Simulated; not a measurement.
Nudged elastic band run: AlH6NO3

Input:

```yaml
crystal:
  periodic: [false, false, false]
  atoms:
    - { symbol: Al, position_ang: [0.12389, -0.500251, 0.008408] }
    - { symbol: O, position_ang: [1.213028, -0.493405, -1.340908] }
    - { symbol: O, position_ang: [0.808155, -0.605412, 1.597466] }
    - { symbol: O, position_ang: [-1.45168, -1.182622, -0.2283] }
    - { symbol: H, position_ang: [0.124023, 1.926475, -0.769698] }
    - { symbol: "N", position_ang: [-0.377928, 1.457525, -0.012977] }
    - { symbol: H, position_ang: [1.168019, -1.165101, -2.026111] }
    - { symbol: H, position_ang: [1.679563, -0.983111, 1.742146] }
    - { symbol: H, position_ang: [-1.772503, -1.903204, 0.32003] }
    - { symbol: H, position_ang: [-1.383642, 1.553803, -0.166763] }
    - { symbol: H, position_ang: [-0.131024, 1.895203, 0.876708] }
basis:
  gaussian: { orbitals: def2-SVP }
hamiltonian:
  xc: b3lyp
  dispersion: d4
neb:
  order_check: false
  images: 5
  f_tol: 0.05
  max_iterations: 60
  final_atoms:
    - { symbol: Al, position_ang: [-0.03706702, -0.35058403, 0.31779882] }
    - { symbol: O, position_ang: [1.0086803, -0.11112636, -1.36564321] }
    - { symbol: O, position_ang: [0.94615018, -1.02000156, 1.5527971] }
    - { symbol: O, position_ang: [-1.23910907, -1.36139264, -0.39684229] }
    - { symbol: H, position_ang: [0.64090738, 0.81441513, -1.37235485] }
    - { symbol: "N", position_ang: [-0.39489663, 1.4498632, 0.18956443] }
    - { symbol: H, position_ang: [0.53936994, -0.61357485, -2.05195936] }
    - { symbol: H, position_ang: [1.40284356, -0.53451409, 2.24317561] }
    - { symbol: H, position_ang: [-1.56555366, -2.15615873, 0.03201705] }
    - { symbol: H, position_ang: [-1.36347373, 1.74183026, 0.07128273] }
    - { symbol: H, position_ang: [0.06204975, 2.14114366, 0.78016499] }
  initial_path:
    images:
      - { positions_ang: [[0.12389, -0.500251, 0.008408], [1.213028, -0.493405, -1.340908], [0.808155, -0.605412, 1.597466], [-1.45168, -1.182622, -0.2283], [0.124023, 1.926475, -0.769698], [-0.377928, 1.457525, -0.012977], [1.168019, -1.165101, -2.026111], [1.679563, -0.983111, 1.742146], [-1.772503, -1.903204, 0.32003], [-1.383642, 1.553803, -0.166763], [-0.131024, 1.895203, 0.876708]] }
      - { positions_ang: [[0.08210365, -0.55141521, 0.1522176], [1.1753642, -0.35010237, -1.34295955], [0.8607033, -0.72207195, 1.64389927], [-1.40282362, -1.29478035, -0.17425627], [0.21813012, 1.58256716, -0.79924043], [-0.38751061, 1.47354856, -0.00303703], [0.9973998, -0.89778774, -2.06260907], [1.71905868, -0.91931461, 1.87876924], [-1.8509854, -1.9844685, 0.20756802], [-1.34068867, 1.64582925, -0.2505076], [-0.07085045, 2.01789575, 0.75015682]] }
      - { positions_ang: [[0.04031729, -0.60257942, 0.29602721], [1.1377004, -0.20679973, -1.34501111], [0.9132516, -0.8387319, 1.69033255], [-1.35396724, -1.40693869, -0.12021254], [0.31223725, 1.23865932, -0.82878286], [-0.39709322, 1.48957212, 0.00690294], [0.8267806, -0.63047448, -2.09910714], [1.75855436, -0.85551821, 2.01539248], [-1.92946779, -2.065733, 0.09510604], [-1.29773534, 1.7378555, -0.33425219], [-0.0106769, 2.14058851, 0.62360563]] }
      - { positions_ang: [[-0.00146906, -0.65374362, 0.43983681], [1.1000366, -0.0634971, -1.34706266], [0.9657999, -0.95539185, 1.73676582], [-1.30511085, -1.51909704, -0.06616881], [0.40634437, 0.89475148, -0.85832529], [-0.40667582, 1.50559568, 0.01684291], [0.6561614, -0.36316123, -2.13560521], [1.79805004, -0.79172182, 2.15201572], [-2.00795019, -2.14699751, -0.01735594], [-1.25478202, 1.82988174, -0.41799679], [0.04949664, 2.26328126, 0.49705445]] }
      - { positions_ang: [[-0.01333505, -0.55269043, 0.39915748], [1.0695845, -0.07937352, -1.35325618], [0.95924999, -0.97692842, 1.67544291], [-1.28311026, -1.46652891, -0.17639331], [0.48453204, 0.8679727, -1.02966848], [-0.40274943, 1.48701819, 0.07441675], [0.61723091, -0.44663243, -2.10772326], [1.66631455, -0.70598591, 2.18240235], [-1.86048468, -2.15005125, -0.00089828], [-1.29101259, 1.80053125, -0.25490362], [0.05368101, 2.22256873, 0.59142463]] }
      - { positions_ang: [[-0.02520103, -0.45163723, 0.35847815], [1.0391324, -0.09524994, -1.3594497], [0.95270009, -0.99846499, 1.61412001], [-1.26110966, -1.41396077, -0.2866178], [0.56271971, 0.84119391, -1.20101167], [-0.39882303, 1.4684407, 0.13199059], [0.57830043, -0.53010364, -2.07984131], [1.53457905, -0.62025, 2.21278898], [-1.71301917, -2.15310499, 0.01555938], [-1.32724316, 1.77118076, -0.09181044], [0.05786538, 2.18185619, 0.68579481]] }
      - { positions_ang: [[-0.03706702, -0.35058403, 0.31779882], [1.0086803, -0.11112636, -1.36564321], [0.94615018, -1.02000156, 1.5527971], [-1.23910907, -1.36139264, -0.39684229], [0.64090738, 0.81441513, -1.37235485], [-0.39489663, 1.4498632, 0.18956443], [0.53936994, -0.61357485, -2.05195936], [1.40284356, -0.53451409, 2.24317561], [-1.56555366, -2.15615873, 0.03201705], [-1.36347373, 1.74183026, 0.07128273], [0.06204975, 2.14114366, 0.78016499]] }
```

Command:

```bash
$ dft run input.yaml --threads 2 --pin off --max-ram 3072MiB --backend cpu --events-out ev --progress --plain --runs-dir out
```

Output, in part (warnings, iteration lines, the closing report on the highest movable image, with atoms numbered from 0):

```
NEB end point (image 0): max|allowed force component| = 2.781e-2 eV/Å (the criterion of neb.relax_end_points is 1.000e-2)
NEB end point (image 6): max|allowed force component| = 2.519e-2 eV/Å (the criterion of neb.relax_end_points is 1.000e-2)
NEB iter   1: max|band force component| = 4.526e0 eV/Å  barrier→ = 1.9741 eV  barrier← = 1.0828 eV  Δτ_max = 0.1283 Å  (177 SCF iters)
NEB iter   2: max|band force component| = 1.937e0 eV/Å  barrier→ = 1.2580 eV  barrier← = 0.3667 eV  Δτ_max = 0.2000 Å  (140 SCF iters)
NEB iter   3: max|band force component| = 4.075e0 eV/Å  barrier→ = 1.1449 eV  barrier← = 0.2536 eV  Δτ_max = 0.0996 Å  (144 SCF iters)
NEB iter   4: max|band force component| = 7.323e-1 eV/Å  barrier→ = 1.0549 eV  barrier← = 0.1635 eV  Δτ_max = 0.0920 Å  (139 SCF iters)
NEB iter   5: max|band force component| = 4.901e-1 eV/Å  barrier→ = 1.0237 eV  barrier← = 0.1323 eV  CI = image 4  Δτ_max = 0.1050 Å  (140 SCF iters)
NEB iter   6: max|band force component| = 8.559e-1 eV/Å  barrier→ = 1.0000 eV  barrier← = 0.1086 eV  CI = image 4  Δτ_max = 0.0517 Å  (136 SCF iters)
NEB iter   7: max|band force component| = 3.025e-1 eV/Å  barrier→ = 0.9855 eV  barrier← = 0.0941 eV  CI = image 4  Δτ_max = 0.1045 Å  (132 SCF iters)
NEB iter   8: max|band force component| = 2.127e-1 eV/Å  barrier→ = 0.9671 eV  barrier← = 0.0758 eV  CI = image 4  Δτ_max = 0.0578 Å  (134 SCF iters)
NEB iter   9: max|band force component| = 1.237e-1 eV/Å  barrier→ = 0.9575 eV  barrier← = 0.0662 eV  CI = image 4  Δτ_max = 0.0341 Å  (132 SCF iters)
NEB iter  10: max|band force component| = 1.176e-1 eV/Å  barrier→ = 0.9562 eV  barrier← = 0.0649 eV  CI = image 4  Δτ_max = 0.0194 Å  (128 SCF iters)
NEB iter  11: max|band force component| = 5.327e-2 eV/Å  barrier→ = 0.9555 eV  barrier← = 0.0642 eV  CI = image 4  Δτ_max = 0.0243 Å  (134 SCF iters)
NEB iter  12: max|band force component| = 4.706e-2 eV/Å  barrier→ = 0.9549 eV  barrier← = 0.0635 eV  CI = image 4  Δτ_max = 0.0307 Å  (137 SCF iters)
NEB iter  13: max|band force component| = 9.635e-2 eV/Å  barrier→ = 0.9546 eV  barrier← = 0.0632 eV  CI = image 4  Δτ_max = 0.0153 Å  (25 SCF iters)
NEB iter  14: max|band force component| = 8.246e-2 eV/Å  barrier→ = 0.9542 eV  barrier← = 0.0628 eV  CI = image 4  Δτ_max = 0.0306 Å  (133 SCF iters)
NEB iter  15: max|band force component| = 5.705e-2 eV/Å  barrier→ = 0.9541 eV  barrier← = 0.0627 eV  CI = image 4  Δτ_max = 0.0304 Å  (126 SCF iters)
NEB iter  16: max|band force component| = 3.262e-2 eV/Å  barrier→ = 0.9539 eV  barrier← = 0.0626 eV  CI = image 4  Δτ_max = 0.0000 Å  (260 SCF iters)
Total energy: -14323.34018010 eV, -526.3730429099 hartree
Atom 0 at    -0.082804    -0.412447     0.327876 Å, force    -0.001945    -0.000323     0.000302 eV/Å
Atom 1 at     1.044483    -0.077690    -1.196095 Å, force    -0.002959     0.003711     0.005854 eV/Å
Atom 2 at     0.782343    -0.919114     1.716523 Å, force     0.005710     0.008789    -0.001716 eV/Å
Atom 3 at    -1.424095    -1.334965    -0.216427 Å, force    -0.003745    -0.003846    -0.003436 eV/Å
Atom 4 at     0.517155     0.909136    -1.012810 Å, force    -0.006845    -0.002918     0.000784 eV/Å
Atom 5 at    -0.372763     1.440858     0.008777 Å, force     0.005075    -0.001399    -0.002244 eV/Å
Atom 6 at     0.803219    -0.482912    -2.040635 Å, force     0.002994     0.000506    -0.000309 eV/Å
Atom 7 at     1.726698    -0.830645     1.860663 Å, force    -0.002034    -0.006816    -0.000077 eV/Å
Atom 8 at    -1.675869    -2.170533     0.184537 Å, force     0.002384     0.002600     0.001174 eV/Å
Atom 9 at    -1.309998     1.726601    -0.274402 Å, force     0.001293     0.000171    -0.001683 eV/Å
Atom 10 at    -0.008467     2.151612     0.641994 Å, force     0.000071    -0.000476     0.001350 eV/Å
Dipole moment:     0.149718     0.258142    -0.279925 e Å
```

It converged. The band force fell under the threshold earlier too, but the program's further tests of the path sent the band on. A vibrational analysis at the climbing image gives one clearly imaginary mode, 700i cm⁻¹: a first-order saddle point. The orbitals stay closed-shell, which can raise the energy where a bond breaks towards radicals; this wasn't checked here.

Final band (atoms are numbered from 1 in the order of the input):

| image | path coordinate (Å) | energy (eV) | H5–N6 (Å) | O2–H5 (Å) |
| --- | --- | --- | --- | --- |
| 0 | 0.00 | 0.00 | 1.02 | 2.71 |
| 1 | 0.45 | 0.03 | 1.02 | 2.43 |
| 2 | 0.90 | 0.12 | 1.03 | 2.07 |
| 3 | 1.35 | 0.42 | 1.09 | 1.62 |
| 4 | 1.80 | 0.95 | 1.46 | 1.13 |
| 5 | 2.31 | 0.90 | 1.83 | 1.01 |
| 6 | 2.83 | 0.89 | 1.98 | 1.00 |

Time of the run: 2.8 min on 2 threads of Arm Neoverse V2, with other jobs on the host, peak memory 0.22 GiB.
